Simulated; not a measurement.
Task: Ionisation ladder of nobelium, from No to No21+. Each ion is in the ground configuration listed by NIST, and IE = E(next ion) - E(this ion). Calculated with a radial shooting solver on a logarithmic mesh with Libxc functionals: scalar-relativistic Kohn-Sham, BLYP, spin-polarised, spherical densities, finite nucleus; open shells are filled with parallel spins first (spin-orbit coupling, left out, can overturn this in heavy ions); Fermi nuclear charge, rms radius 5.9 fm (estimated from 0.836 A^(1/3) + 0.57 fm).

species  configuration  IE, Delta-SCF (eV)  -e(HOMO) (eV)     HOMO
No       [Rn] 5f14 7s2               6.749          4.051       7s
No+      [Rn] 5f14 7s1              13.187         10.095    7s up
No2+         [Rn] 5f14              28.392         20.785       5f
No3+         [Rn] 5f13                   ?         36.180  5f down
No4+         [Rn] 5f12                   ?         53.075  5f down
No5+         [Rn] 5f11              80.784         71.212  5f down
No6+         [Rn] 5f10              100.49         90.431  5f down
No7+          [Rn] 5f9                   ?         110.62  5f down
No8+          [Rn] 5f8              142.60         131.69  5f down
No9+          [Rn] 5f7                   ?         154.05  6p down
No10+         [Rn] 5f6              194.10         173.43  6p down
No11+         [Rn] 5f5              218.27         193.37  6p down
No12+         [Rn] 5f4              172.57         213.85  6p down
No13+     [Hg] 5f7 6p2              237.29         228.48    6p up
No14+     [Hg] 5f7 6p1              255.42         246.53    6p up
No15+         [Hg] 5f7              293.19         280.21    5f up
No16+         [Hg] 5f6              319.67         306.38    5f up
No17+         [Hg] 5f5              346.75         333.17    5f up
No18+         [Hg] 5f4              374.40         360.55    5f up
No19+         [Hg] 5f3              402.62         388.50    5f up
No20+         [Hg] 5f2              431.36         416.99    5f up
No21+         [Hg] 5f1              460.62         446.01    5f up

Estimate the withheld Delta-SCF values.

Result: No3+: 44.567 eV (NIST 41.5); No4+: 62.098 eV (NIST 60); No7+: 121.12 eV (NIST 119); No9+: 170.63 eV (NIST 170).

Time and hardware: 23 timed runs behind this took 0.38 to 0.55 s of wall time each (median 0.41 s), on one thread (processor not recorded).
